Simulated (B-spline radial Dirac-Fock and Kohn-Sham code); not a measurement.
# Relativistic shifts of the levels of Sg⁹⁴⁺

System: the Sg⁹⁴⁺ ion, configuration 1s2 2s2 2p6 3s2 (predicted ground configuration).

Both columns are ΔSCF binding energies of the configuration average from a B-spline atomic structure program: non-relativistic Hartree-Fock with a point nucleus, and Dirac-Fock with a finite nucleus and the Coulomb interaction alone, averaged over the two j levels with weights 2j+1.

```
shell  Hartree-Fock (eV)  Dirac-Fock (eV)  shift (eV)  shift (%)
   1s           145504.7         176658.7   +31154.04     +21.41
   2s            33740.3          43087.1    +9346.79     +27.70
   2p            33153.5          36737.4    +3583.95     +10.81
   3s            14383.8          17356.0    +2972.19     +20.66
```

Relativity binds 1s, 2s, 2p, 3s more strongly, among those listed most of all 2s in relative terms.

Values without a named source are computed, but for edge energies of neutral atoms, which are taken from tables.
